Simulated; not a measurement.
Calculated with an electronic-structure code (gas phase, PBE0-D4/def2-TZVP geometries, no zero-point term in ΔE). CCSD(T)/CBS adds triple-zeta CCSD(T) − MP2 to the extrapolated MP2 energy (def2 sets, frozen cores). Functionals use def2-TZVPP. Each species was taken in one conformer, which may not be the lowest. Close contacts that the SMILES don't draw, and that count in the energies: Cl···Al 2.46 Å in `C[SiH2][AlH][CH2]Cl`.

Consider the formal exchange of groups at the Al–C bond: `C[SiH2][AlH][CH2]Cl` + `C=CCO` → `C[SiH2][AlH][OH]` + `C=CCCCl`.

`C[SiH2][AlH][CH2]Cl`:

Z-matrix (Å, degrees):
```
C
Si 1 1.885
H 1 1.092 2 111.1
H 1 1.093 2 110.8 3 120.1
H 1 1.092 2 110.7 3 -120.3
Al 2 2.448 1 111.8 3 178.7
H 2 1.494 1 109.2 3 55.7
H 2 1.496 1 108.9 3 -59.2
Cl 6 2.461 2 106.5 1 -37.0
C 6 1.970 2 116.4 1 13.5
H 6 1.586 2 127.7 1 -167.5
H 10 1.087 6 121.9 2 168.6
H 10 1.087 6 122.6 2 13.8
```

`C=CCO`:

Z-matrix (Å, degrees):
```
C
C 1 1.492
O 1 1.415 2 112.1
H 1 1.099 2 109.9 3 -124.6
H 1 1.094 2 110.3 3 117.1
C 2 1.326 1 124.1 3 122.6
H 2 1.088 1 115.7 3 -56.1
H 3 0.961 1 107.6 2 -55.7
H 6 1.086 2 121.2 1 0.9
H 6 1.084 2 121.9 1 -179.7
```

`C[SiH2][AlH][OH]`:

```xyz
11

C     0.338    1.271    1.256
Si    0.994   -0.262    0.387
Al   -0.552   -1.181   -1.276
O    -1.980   -0.285   -1.511
H    -0.591    1.046    1.785
H     0.123    2.061    0.533
H     1.063    1.652    1.978
H     2.294    0.057   -0.280
H     1.315   -1.315    1.399
H    -0.344   -2.505   -2.137
H    -2.659   -0.539   -2.135
```

`C=CCCCl`:

```xyz
12

C    -1.224    1.086    1.179
C    -0.821    0.518    0.053
C    -0.006   -0.731   -0.018
C     1.331   -0.548   -0.710
Cl    1.142   -0.130   -2.438
H    -1.813    1.995    1.176
H    -0.983    0.661    2.149
H    -1.080    0.972   -0.900
H    -0.563   -1.514   -0.544
H     0.193   -1.100    0.994
H     1.907    0.258   -0.258
H     1.916   -1.467   -0.682
```

Is it downhill or uphill in electronic energy at CCSD(T)/CBS, and by how much? (Estimate.)

The program gave: Downhill: ΔE = -185.5 kJ/mol.

What do these levels give: PBE-D4, revPBE-D4, BLYP-D4, PBE-QIDH, CCSD(T)/def2-TZVPP, HF/def2-QZVPP? (Best estimate.)

Computed: PBE-D4 -167.5, revPBE-D4 -168.3, BLYP-D4 -177.3, PBE-QIDH -183.4, CCSD(T)/def2-TZVPP -184.0, HF/def2-QZVPP -193.5 kJ/mol.

Largest T1 diagnostic among the species: 0.012.

Leaving LDA and LC-ωPBE aside and taking each functional with its dispersion term where it has one, the values, not all of them listed here, spread over 19.6 kJ/mol, from B2PLYP to PBE-D4. From BLYP to BHLYP (50 % exact exchange), in def2-TZVPP and without D4, ΔE moves by −9.8 kJ/mol.

Wall-clock times of runs on species here (10 to 13 atoms): revPBE-D4/def2-TZVPP single point (4 runs), 1.1 to 2.9 s each; PBE-D4/def2-TZVPP single point (4 runs), 1.4 to 3.5 s each; LC-wPBE/def2-TZVPP single point (4 runs), 1.4 to 3.6 s each; MP2/def2-QZVPP single point (4 runs), 18 to 32 s each; PBE0-D4/def2-TZVP relaxation (4 runs), 12 s to 2.4 min each; CCSD(T)/def2-TZVPP single point (4 runs), 45 s to 4.3 min each. They ran on 2 to 4 threads of various Arm Neoverse and Intel Xeon processors. The hosts were shared, and the program was a development build.
